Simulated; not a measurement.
## Worked example: the step energy

An elementary step of C₂H₈AlNO, singlet (C₂H₈AlNO ([CH3][CH2][Al]([NH2])[OH]) → AlNH₂O ([NH][Al][OH]) + C₂H₆ (CC); Al–C, N–H broken or loosened, C–H formed or tightened). “Start” and “end” are the PBE0-D4/def2-TZVP structures reached by relaxing down either side of its saddle point, with the molecules still in contact.

Computed with an electronic-structure code (basis: def2-TZVPP and def2-QZVPP); correlated methods freeze the cores.

Energies in eV:

| quantity | end | start |
| --- | --- | --- |
| Hartree–Fock, triple zeta (X = 3) | -12291.71617 | -12294.89567 |
| Hartree–Fock, quadruple zeta (X = 4) | -12292.21176 | -12295.38633 |
| MP2 correlation, X = 3 | -24.79543 | -24.26805 |
| MP2 correlation, X = 4 | -26.53183 | -26.00760 |
| CCSD(T) correlation, X = 3 | -26.73030 | -26.24687 |

Question: Work out the step energy at the basis limit: extrapolate Hartree–Fock as E(X) = E∞ + A exp(−7.88 √X) and the MP2 correlation as E(X) = E∞ + B X^−2.97 (the exponents that Neese and Valeev fitted for def2-TZVPP and QZVPP), then add CCSD(T) − MP2 in triple zeta.

Answer: Each step is linear, so take the differences first (end − start): Hartree–Fock 3.17950 (X = 3) and 3.17457 (X = 4); MP2 correlation -0.52738 and -0.52423; CCSD(T) correlation -0.48343.
Two points give E∞ = E(4) + w [E(4) − E(3)], with w = 1/(exp(7.88 (2 − √3)) − 1) = 0.1377 for Hartree–Fock and w = 1/((4/3)^2.97 − 1) = 0.7407 for the correlation.
Hartree–Fock: 3.17457 + 0.1377 × (-0.00493) = 3.1739 eV.
MP2 correlation: -0.52423 + 0.7407 × 0.00315 = -0.5219 eV.
CCSD(T) − MP2: -0.48343 − (-0.52738) = 0.0439 eV.
Sum: 3.1739 + (-0.5219) + 0.0439 = 2.6959 eV, or 62.17 kcal/mol. Plain CCSD(T) in triple zeta gives 2.6961 eV, so the larger basis shifts the result by -0.0002 eV.

The T1 diagnostic stays at or below 0.018.

Labels in which every atom is bracketed show which atoms are joined, not bond orders.

For scale, one of the runs: CCSD(T)/def2-TZVPP, 278 basis functions, launched by `dft run in.yaml --threads 8 --pin off --events-out ev --progress --plain --max-ram 19148MiB`. Hardware: 8 CPU threads of a Oxide Virtual Turin-like, shared host. Wall time 120 s; peak host memory 7.9 GiB.
